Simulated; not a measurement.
N₂O, triplet, at a GFN2-xTB geometry (a higher spin typed on purpose: for a closed-shell molecule this is an excited state); SC-NEVPT2/cc-pVDZ, CASSCF(4,4).

Input for the program:
Input:
```yaml
crystal:
  periodic: [false, false, false]
  atoms:
    - {symbol: N, position_ang: [-1.11073356, -0.21234383, 0.02998486]}
    - {symbol: N, position_ang: [-0.06984713, 0.37123368, -0.09875693]}
    - {symbol: O, position_ang: [1.03300810, -0.13902863, 0.06017555]}
basis:
  gaussian:
    orbitals: cc-pVDZ
correlation: {method: sc_nevpt2, electrons: all, active_space: {window: {electrons: 4, orbitals: 4}}}
magnetization: {spin_polarized: false, initial_magnetization: 2}
```

What the program printed (banner, timings and long lists left out):

```
Functional definition: HF
405 factors; integrals over basis functions are off by at most 1.0e-3 eV
mean field evaluation 1: about -4994.0294 eV, gradient 2.5e1 eV
mean field evaluation 2: about -4994.1762 eV, gradient 2.5e1 eV
mean field evaluation 4: about -4996.3330 eV, gradient 3.4e0 eV
mean field evaluation 8: about -4996.6092 eV, gradient 1.1e0 eV
mean field evaluation 16: about -4996.6207 eV, gradient 2.6e-6 eV
mean field evaluation 32: about -4995.7056 eV, gradient 2.6e-6 eV
mean field evaluation 64: about -4996.5142 eV, gradient 1.5e0 eV
mean field evaluation 96: about -4995.2669 eV, gradient 4.6e0 eV
mean field -4996.62068637 eV, -183.6224233929 hartree, gradient 2.6e-6 eV, S^2 2.000000; 9 other end points of the search recorded, 0 dependent functions left out
reference -4996.62068637 eV, -183.6224233929 hartree; 12, 10 occupied and 30, 32 virtual orbitals, 405 factors
state -4997.65155191 eV, -183.6603070028 hartree
state -4997.65155191 eV, -183.6603070028 hartree; corrected -5009.04132427 eV, -184.0788734169 hartree
Total energy: -5009.04132427 eV, -184.0788734169 hartree
```
